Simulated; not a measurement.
Values are calculated unless marked as measured or tabulated.
Task: Isoelectronic series with 17 electrons, each ion in its NIST ground configuration. Level of theory: Dirac Kohn-Sham, LDA (Slater exchange, Perdew-Wang correlation), spin-unpolarised, spherical densities, finite nucleus; open shells fill j = l - 1/2 first; Fermi nuclear charge, rms radius of each element as measured or else 0.836 A^(1/3) + 0.57 fm (a radial shooting solver on a logarithmic mesh with Libxc functionals). Total energies (hartree) and mean radii <r> (bohr):

| ion | configuration | E (hartree) | 3p3/2 | 3p1/2 | 3s1/2 | 2p3/2 |
|---|---|---|---|---|---|---|
| Es82+ | [Ne] 3s2 3p5 | -25038.3514 | 0.1321 | 0.1153 | 0.1243 | 0.05088 |
| Fm83+ | [Ne] 3s2 3p5 | -25659.0642 | 0.1305 | 0.1135 | 0.1224 | 0.05029 |
| Md84+ | [Ne] 3s2 3p5 | -26292.0997 | 0.1289 | 0.1117 | 0.1206 | 0.04972 |
| Lr86+ | [Ne] 3s2 3p5 | -27595.2533 | 0.1259 | 0.1082 | 0.1169 | 0.04861 |
| Rf87+ | [Ne] 3s2 3p5 | -28266.5556 | 0.1244 | 0.1064 | 0.1151 | 0.04806 |
| Db88+ | [Ne] 3s2 3p5 | -28951.3789 | 0.1230 | 0.1047 | 0.1134 | 0.04753 |
| Sg89+ | [Ne] 3s2 3p5 | -29650.1353 | 0.1216 | 0.1031 | 0.1117 | 0.04701 |
| Bh90+ | [Ne] 3s2 3p5 | -30363.2612 | 0.1202 | 0.1014 | 0.1099 | 0.04650 |
| Hs91+ | [Ne] 3s2 3p5 | -31091.4935 | 0.1189 | 0.09977 | 0.1083 | 0.04600 |

Estimate the row of No85+ ([Ne] 3s2 3p5).

Result: E (hartree) -26937.5515; 3p3/2 0.1274; 3p1/2 0.1099; 3s1/2 0.1187; 2p3/2 0.04916.

Run times: 10 timed runs behind this took 0.05 to 0.06 s of wall time each (median 0.06 s), on one thread (processor not recorded).
